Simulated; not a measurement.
A search over several starts for the lowest SCF solution of [Fe(1,7-C2B9H11)2]2- (C4H22B18Fe²⁻) at the given spin, in a small basis.

```yaml
crystal:
  periodic: [false, false, false]
  atoms:
    - {symbol: B, position_ang: [0.019165, 0.018247, 3.930209]}
    - {symbol: B, position_ang: [1.115528, 1.023544, 2.953537]}
    - {symbol: B, position_ang: [-0.617773, 1.374230, 2.966992]}
    - {symbol: B, position_ang: [-0.286622, -1.475818, 2.995727]}
    - {symbol: B, position_ang: [0.280085, 1.426343, 1.419790]}
    - {symbol: B, position_ang: [-1.483679, -0.165595, 3.001611]}
    - {symbol: B, position_ang: [0.630326, -1.371458, 1.450024]}
    - {symbol: B, position_ang: [-1.126673, -1.022006, 1.465104]}
    - {symbol: B, position_ang: [1.320709, -0.731315, 2.982769]}
    - {symbol: B, position_ang: [0.016629, 0.000028, -3.930257]}
    - {symbol: B, position_ang: [1.475988, 0.300658, -2.957436]}
    - {symbol: B, position_ang: [0.744540, -1.309461, -2.967173]}
    - {symbol: B, position_ang: [-1.371018, 0.628783, -2.993231]}
    - {symbol: B, position_ang: [1.316559, -0.610491, -1.422183]}
    - {symbol: B, position_ang: [-1.010710, -1.108975, -2.997870]}
    - {symbol: B, position_ang: [-0.745536, 1.312609, -1.449859]}
    - {symbol: B, position_ang: [-1.491848, -0.315987, -1.461148]}
    - {symbol: B, position_ang: [0.174067, 1.495104, -2.985041]}
    - {symbol: C, position_ang: [-1.234048, 0.670390, 1.531753]}
    - {symbol: C, position_ang: [1.386267, 0.141633, 1.514164]}
    - {symbol: C, position_ang: [-0.183510, -1.394674, -1.529641]}
    - {symbol: C, position_ang: [0.923419, 1.038549, -1.517614]}
    - {symbol: Fe, position_ang: [-0.025432, -0.012982, 0.000033]}
    - {symbol: H, position_ang: [-2.121833, 1.183108, 1.151046]}
    - {symbol: H, position_ang: [2.399914, 0.269410, 1.120647]}
    - {symbol: H, position_ang: [0.035061, 0.054567, 5.142411]}
    - {symbol: H, position_ang: [1.968369, 1.768155, 3.381527]}
    - {symbol: H, position_ang: [-1.107506, 2.387455, 3.411436]}
    - {symbol: H, position_ang: [-0.498020, -2.537188, 3.544494]}
    - {symbol: H, position_ang: [0.511470, 2.523415, 0.970002]}
    - {symbol: H, position_ang: [-2.592409, -0.222629, 3.485142]}
    - {symbol: H, position_ang: [1.189732, -2.360335, 1.027106]}
    - {symbol: H, position_ang: [-2.030384, -1.724826, 1.073770]}
    - {symbol: H, position_ang: [2.330712, -1.211494, 3.447617]}
    - {symbol: H, position_ang: [-0.287312, -2.414055, -1.147451]}
    - {symbol: H, position_ang: [1.621821, 1.785597, -1.126703]}
    - {symbol: H, position_ang: [0.052511, -0.009835, -5.142538]}
    - {symbol: H, position_ang: [2.578059, 0.554948, -3.388402]}
    - {symbol: H, position_ang: [1.277580, -2.300552, -3.411695]}
    - {symbol: H, position_ang: [-2.356275, 1.078707, -3.540198]}
    - {symbol: H, position_ang: [2.342213, -1.065299, -0.974293]}
    - {symbol: H, position_ang: [-1.707716, -1.974620, -3.478678]}
    - {symbol: H, position_ang: [-1.218099, 2.345854, -1.027065]}
    - {symbol: H, position_ang: [-2.589939, -0.636062, -1.066756]}
    - {symbol: H, position_ang: [0.375646, 2.594356, -3.451701]}
basis:
  gaussian: {orbitals: def2-SVP, fitting: {mean_field: def2-universal-jkfit}, initial_orbitals: start.molden}
total_charge: -2
hamiltonian: {xc: pbe0, dispersion: d4}
output: {orbitals: {seedname: orbitals}}
```

The file start.molden holds the orbitals of an earlier run on this structure, at another level or in another basis.

```sh
$ dft run in.yaml --threads 2 --pin off --events-out ev --progress --plain --max-ram 22528MiB --backend cuda --devices 0, --max-vram 18GiB
```

It prints (some lines left out):

```
Functional definition: PBE0
2310 factors; integrals over basis functions are off by at most 2.1e-1 eV
mean field evaluation 1: about -50505.7946 eV, gradient 3.5e2 eV
mean field evaluation 2: about -50629.1890 eV, gradient 2.2e2 eV
mean field evaluation 4: about -50912.3802 eV, gradient 1.0e2 eV
mean field evaluation 8: about -51036.6424 eV, gradient 6.1e-1 eV
mean field evaluation 16: about -50817.2390 eV, gradient 3.5e2 eV
mean field evaluation 32: about -51036.6398 eV, gradient 1.7e-3 eV
mean field -51036.63977039 eV, -1875.5619176849 hartree, gradient 2.0e-5 eV, S^2 0.000000; 1 other end points of the search recorded, 0 dependent functions left out
reference -51036.63983587 eV, -1875.5619200912 hartree; 82, 82 occupied and 367, 367 virtual orbitals, 2310 factors
Total energy: -51038.94926947 eV, -1875.6467902107 hartree
```

Hardware: 2 threads of AMD EPYC 7R13 on a shared host and a share (18 GiB) of an NVIDIA H100 80GB HBM3. Wall time 6 s, peak host memory 0.88 GiB.

Single mean-field runs in def2-SVP are fitted with def2-universal-jkfit. A multiply charged anion in the gas phase is held together partly by the finite basis. The restricted singlet is unstable towards broken spin symmetry in Hartree–Fock (as tested in another run); at PBE0-D4/def2-SVP this wasn't settled. The highest occupied level of the charge -2 singlet lies above zero (up to 0.73 eV). The electron is either unbound and held by the finite basis, or the level is raised by self-interaction error.
